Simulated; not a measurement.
Ac31+, configuration [Kr] 4d10 4f12.

All-electron calculation, non-relativistic Kohn-Sham, LB94 model potential, spin-polarised, spherical densities, point nucleus; open shells are filled with parallel spins first (spin-orbit coupling, left out, can overturn this in heavy ions); relativity is left out, which matters for an element this heavy. Program: a radial shooting solver on a logarithmic mesh with Libxc functionals.

Energy parts (hartree):
| part | energy |
|---|---|
| kinetic | 23300.0488 |
| electron-nucleus | -53218.8804 |
| Hartree | 7017.1052 |
(The LB94 potential has no energy functional, so no total or exchange-correlation energy is given.)

Orbitals (lengths in bohr, moments of r in powers of bohr; <r^-3> diverges for s and p1/2):
\begin{tabular}{lrrrrr}
orbital & occ. & eigenvalue (hartree) & <1/r> & <r^-3> & <r^4> \\ \hline
1s up & 1 & -3488.873 & 88.48 & - & 3.734e-07 \\
1s down & 1 & -3488.873 & 88.48 & - & 3.734e-07 \\
2s up & 1 & -629.8209 & 20.96 & - & 0.00005863 \\
2s down & 1 & -629.8252 & 20.96 & - & 0.00005863 \\
2p up & 3 & -610.1355 & 21.02 & 25490 & 0.00003636 \\
2p down & 3 & -610.1386 & 21.02 & 25490 & 0.00003636 \\
3s up & 1 & -182.2627 & 8.241 & - & 0.001886 \\
3s down & 1 & -182.2315 & 8.244 & - & 0.001884 \\
3p up & 3 & -172.6498 & 8.210 & 5748 & 0.001639 \\
3p down & 3 & -172.6247 & 8.212 & 5751 & 0.001637 \\
3d up & 5 & -154.6655 & 8.159 & 1043 & 0.001051 \\
3d down & 5 & -154.6539 & 8.161 & 1044 & 0.001050 \\
4s up & 1 & -68.79917 & 3.762 & - & 0.03503 \\
4s down & 1 & -68.69185 & 3.759 & - & 0.03510 \\
4p up & 3 & -64.38966 & 3.696 & 1514 & 0.03572 \\
4p down & 3 & -64.28176 & 3.693 & 1512 & 0.03580 \\
4d up & 5 & -56.20657 & 3.564 & 255.2 & 0.03615 \\
4d down & 5 & -56.09723 & 3.561 & 254.7 & 0.03626 \\
4f up & 7 & -45.02379 & 3.359 & 66.55 & 0.03329 \\
4f down & 5 & -44.91833 & 3.359 & 66.57 & 0.03341 \\
5s up & 0 & -35.85724 & 2.021 & - & 0.3719 \\
5s down & 0 & -35.81319 & 2.019 & - & 0.3730 \\
5p up & 0 & -33.90152 & 1.973 & 534.3 & 0.4033 \\
5p down & 0 & -33.85873 & 1.971 & 533.4 & 0.4046 \\
\end{tabular}

The highest occupied level is 4f down at -1222.3 eV. Summed over all electrons, <r^2> = 5.064 bohr^2, which gives a Langevin (diamagnetic) susceptibility term of -4.01 x 10^-6 cm^3/mol. The electron density at the nucleus is 5.078e+05 e/bohr^3. The spin density at the nucleus is -0.613 e/bohr^3 (1s 0.011, 2s 0.179, 3s -3.717, 4s 2.913). The density falls to 0.001 e/bohr^3 at r = 1.14 bohr. Spin moment in Bohr magnetons: 2.

Cost: the calculation behind this took 0.19 s on one thread (processor not recorded).
